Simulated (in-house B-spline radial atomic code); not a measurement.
**Response and correlation of neutral radon**

Closed shell [Xe] 4f14 5d10 6s2 6p6. Computed with a B-spline radial code for spherical atoms: Dirac-Hartree-Fock, relativistic RPA (time-dependent Dirac-Hartree-Fock) for the response and second-order many-body perturbation theory for correlation, no-pair Dirac-Coulomb Hamiltonian, finite nucleus.

| multipole (bohr³, bohr⁵, bohr⁷) | uncoupled | coupled RPA |
| --- | --- | --- |
| dipole | 34.418 | 34.998 |
| quadrupole | 217.47 | ? |
| octupole | 3895.5 | 5724.4 |

Task: What is the coupled quadrupole polarisability?

Result: 298.69 atomic units, +37 % against the uncoupled value.

Task: Which subshells carry the dipole polarisability?

Result: 6p3/2 83.7 %, 6p1/2 15.5 %, 5d5/2 0.6 %.

Task: What does the dipole shielding factor come to?

Result: The dipole shielding factor is 1.002, against the exact N/Z = 86/86 = 1.000 of the non-relativistic theorem.

Dipole polarisability at imaginary frequency:

| u (Eh) | α(iu) (bohr³) |
| --- | --- |
| 0 | 35 |
| 0.02 | 34.91 |
| 0.05 | 34.43 |
| 0.1 | 32.88 |
| 0.15 | 30.68 |
| 0.2 | 28.2 |
| 0.3 | 23.29 |
| 0.4 | 19.12 |
| 0.5 | 15.8 |
| 0.7 | 11.18 |
| 1 | 7.31 |
| 1.5 | 4.323 |
| 2 | 2.944 |
| 3 | 1.687 |
| 5 | 0.7984 |
| 10 | 0.2685 |

Task: What dispersion coefficients follow for two such atoms?

Result: C6 = (3/π)∫α(iu)²du = 425.2 hartree·bohr⁶ and C8 = 18780 hartree·bohr⁸.

Task: How good is RPA here?

Result: The recommended dipole polarisability is 35 bohr³ (Schwerdtfeger and Nagle, table of static dipole polarizabilities (2023 update)); RPA is off by -0 %, the part due to correlation beyond RPA.

Lowest J = 1 odd-parity excitations:

| energy (eV) | oscillator strength | leading channel | weight |
| --- | --- | --- | --- |
| 6.8202 | 0.29 | 6p3/2 → s1/2 | 0.962 |
| 8.2409 | 0.115 | 6p3/2 → d3/2 | 0.651 |
| 8.8476 | 0.257 | 6p3/2 → d5/2 | 0.484 |
| 8.9605 | 0.233 | 6p3/2 → s1/2 | 0.768 |
| 9.3473 | 0.0162 | 6p3/2 → d3/2 | 0.695 |
| 9.5588 | 0.144 | 6p3/2 → d5/2 | 0.578 |
| 9.6184 | 0.0813 | 6p3/2 → s1/2 | 0.846 |

Second-order correlation energy by the highest angular momentum of the excited pair (hartree): s -0.0366, p -0.3096, d -0.9289, f -1.927, g -1.561, h -0.5668, i -0.261, k -0.1314.

Task: What is the second-order correlation energy at the partial-wave limit?

Result: The listed waves sum to -5.7223 hartree; extrapolating the increments as (l + 1/2)⁻⁴ gives -5.9908 hartree, -1.9 eV per electron.

The run behind this took 40 s on one thread (processor not recorded).
